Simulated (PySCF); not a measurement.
Ions at one geometry of [Tl(Cp)]2+

PySCF 2.14.0, RKS PBE0, Tl def2-SVP with ECP60, C def2-SVP, H def2-SVP; non-relativistic Hamiltonian with scalar-relativistic core potentials where named; density fitting; no spin-orbit coupling; singlets restricted, open shells unrestricted. The geometry is relaxed for charge +2, singlet, vacuum:

```xyz
11

Tl    0.0000    0.0000   -0.5302
C     1.2467    0.0000    1.5229
C     0.3853    1.1857    1.5229
C    -1.0086    0.7328    1.5229
C    -1.0086   -0.7328    1.5229
C     0.3852   -1.1857    1.5229
H     2.3399    0.0000    1.5926
H     0.7231    2.2254    1.5926
H    -1.8930    1.3754    1.5926
H    -1.8930   -1.3754    1.5926
H     0.7231   -2.2254    1.5926
```

Energies count from the relaxed state; an electron taken off or put on is at rest in vacuum. Charges and spins are Mulliken's.

| state | energy (eV) | spin squared | charge on Tl1 (e) | spin on Tl1 (e) | dipole about the centre of mass (D) |
| --- | --- | --- | --- | --- | --- |
| charge +2, singlet, vacuum | 0.00 | 0.00 | 1.06 | 0.00 | 3.37 |
| charge +3, doublet, vacuum | 19.17 | 1.77 | 1.10 | 0.74 | 11.08 |

Task: What does the state charge +1, doublet, vacuum give?

Result: energy (eV) -15.53, spin squared 0.75, charge on Tl1 (e) 0.63, spin on Tl1 (e) 0.72, dipole about the centre of mass (D) 1.69.

With an electron taken off (doublet) the charges change, summed by element, by Tl +0.04 e, C +0.59 e, H +0.37 e. The vertical ionisation energy is 19.17 eV, against −ε(HOMO) = 18.00 eV of the relaxed state. The level lies 1.2 eV too high, as is usual for semilocal functionals and global hybrids, which keep a self-interaction error.

With an electron put on (doublet) the charges change, summed by element, by Tl -0.43 e, C -0.24 e, H -0.33 e. The vertical electron affinity is 15.53 eV, against −ε(LUMO) = 17.60 eV of the relaxed state.

Open shells may have lower solutions than those found. Hard to converge, so the more doubtful: charge +3, doublet, vacuum. Spin squared well over S(S+1) tells of spin contamination.

No frequency check is given that shows the relaxed geometry to be a minimum. The gap of the closed shell is small, and it wasn't tested for a lower spin-broken solution at this geometry.

Cost: 4 timed runs behind this (inputs of 11 atoms) needed 4.8 to 51 s of wall time each, on 2 threads of Arm Neoverse V1. The hosts were shared, so the times are rough.
